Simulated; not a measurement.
`[CH3][In]([F])[GeH3]` + `F[SiH](F)Cl` → `[CH3][In]([F])[Cl]` + `F[SiH](F)[GeH3]`  (redistribution)

Program: an electronic-structure code. Geometries: PBE0-D4/def2-TZVP. ΔE: electronic, gas phase. CBS: MP2 limit from def2 TZ/QZ plus the TZ coupled-cluster correction, frozen cores. DFT in def2-TZVPP. Elements past krypton have def2 core potentials. For Ge, In outer-core shells are correlated without core-valence functions, which leaves a few kJ/mol of doubt a bond. Scalar relativity is left out up to krypton.

Task: Is it downhill or uphill in electronic energy at CCSD(T)/CBS, and by how much? (Estimate.)

Result: the program gave: Uphill: ΔE = +39.4 kJ/mol.

Task: What do these levels give: ωB97M-V, PBE, revPBE, PBE0, CCSD(T)/def2-SVP, HF/def2-TZVPP? (Estimate.)

Result: Computed: ωB97M-V 40.6, PBE 35.7, revPBE 32.9, PBE0 36.7, CCSD(T)/def2-SVP 32.9, HF/def2-TZVPP 28.4 kJ/mol.

Largest T1 diagnostic among the species: 0.014.

Leaving LDA and LC-ωPBE aside and taking each functional with its dispersion term where it has one, the values, not all of them listed here, spread over 7.9 kJ/mol, from B97M-V to ωB97M-V. LDA lies +7.9 kJ/mol from PBE without D4. In def2-TZVPP, CCSD(T) changes the Hartree–Fock value by +10.5 kJ/mol (the triples alone add +0.1 kJ/mol) and MP2 changes it by +17.0 kJ/mol. At CCSD(T), def2-SVP lies −6.5 kJ/mol from the extrapolated value and def2-TZVPP −0.6 kJ/mol.

Wall times of runs on species here (5 to 10 atoms): LC-wPBE/def2-TZVPP single point, 2.2 s on 4 threads; PBE0-D4/def2-TZVP vibrational analysis (4 runs), 43 s to 2.6 min each on 2 to 4 threads. The processor was Intel Xeon Platinum 8581C (where recorded). Some hosts were shared, and the program was a development build.
